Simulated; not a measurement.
The N5–H6 bond of BH6N (SMILES B.N) is stretched (multiplicity 1, the rest rigid).
Geometry at rest (charge 0, multiplicity 1):
```json
[
 {"atom": "B", "x (Å)": "0.2411", "y (Å)": "0.7165", "z (Å)": "0.5414"},
 {"atom": "H", "x (Å)": "1.0605", "y (Å)": "0.2665", "z (Å)": "1.3068"},
 {"atom": "H", "x (Å)": "0.6902", "y (Å)": "1.5428", "z (Å)": "-0.2170"},
 {"atom": "H", "x (Å)": "-0.7851", "y (Å)": "1.0601", "z (Å)": "1.0786"},
 {"atom": "N", "x (Å)": "-0.1889", "y (Å)": "-0.5612", "z (Å)": "-0.4241"},
 {"atom": "H", "x (Å)": "-0.5824", "y (Å)": "-1.3176", "z (Å)": "0.1283"},
 {"atom": "H", "x (Å)": "0.6167", "y (Å)": "-0.9253", "z (Å)": "-0.9248"},
 {"atom": "H", "x (Å)": "-0.8834", "y (Å)": "-0.2803", "z (Å)": "-1.1103"}
]
```

Correlated levels freeze the cores.

Codes used: unnamed code (Gaussian orbitals). Values without a source in brackets are computed.

Energies above the point at 1.016 Å (the B3LYP-D3(BJ) bond length), FIC-MRCISD+Q on CASSCF(2,2)/cc-pVTZ (kcal/mol): 6.25 at 0.914 Å; 4.43 at 1.118 Å; 119.91 at 3.251 Å.

**Question.** Take the last value as the depth D of a Morse curve D(1 − e^(−a(R − R₀)))², fit a and R₀ to the two near points, and test it at 1.372 and 1.778 Å.

**Answer.** 
With D = 119.9, both near points (counted from the curve's value at 1.016 Å) are met by a = 2.06 Å⁻¹ and R₀ = 1.014 Å, so k = 2Da² = 1022 kcal/(mol Å²). The curve then gives 32.7 and 75.5 kcal/mol; the level itself gives 33.1 and 79.5, so Morse is off by -0.4 and -4.1.

The program is a code for electronic structure.
